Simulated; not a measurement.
`[NH2][GaH][Br]` + `[CH3][Zn][F]` → `[F][GaH][Br]` + `[CH3][Zn][NH2]`  (redistribution)

Program: an electronic-structure code. Geometries: PBE0-D4/def2-TZVP. ΔE: electronic, gas phase. CCSD(T)/CBS adds triple-zeta CCSD(T) − MP2 to the extrapolated MP2 energy (def2 sets, frozen cores). Functionals use def2-TZVPP. For Br, Ga outer-core shells are correlated without core-valence functions, which leaves a few kJ/mol of doubt a bond. Scalar relativity is left out up to krypton. Each species was taken in one conformer, which may not be the lowest.

```csv
level,ΔE (kcal/mol)
r2SCAN-D4,7.2
PBE0,7.3
```

(1) What does CCSD(T)/CBS give? (An estimate is asked.)

Largest T1 diagnostic among the species: 0.016.

Answers

(1) The program gave: +9.1 kcal/mol. The listed levels differ from it by -1.9, -1.8 kcal/mol.

From BLYP to BHLYP (50 % exact exchange), in def2-TZVPP and without D4, ΔE moves by +1.1 kcal/mol. Leaving LDA and LC-ωPBE aside and taking each functional with its dispersion term where it has one, the values, not all of them listed here, spread over 1.3 kcal/mol, from PBE-D4 to BHLYP-D4. In def2-TZVPP, CCSD(T) changes the Hartree–Fock value by −1.6 kcal/mol (the triples alone add −0.4 kcal/mol) and MP2 by −2.1 kcal/mol.

Wall times of runs on species here (4 to 8 atoms): LC-wPBE/def2-TZVPP single point (3 runs), 1.1 to 3.3 s each; PBE0-D4/def2-TZVP vibrational analysis (4 runs), 15 s to 1.8 min each. They ran on 2 to 4 threads of Arm Neoverse V2 or Intel Xeon 6975P-C (where recorded). Some hosts were shared, so the times are rough. The program was a development build.
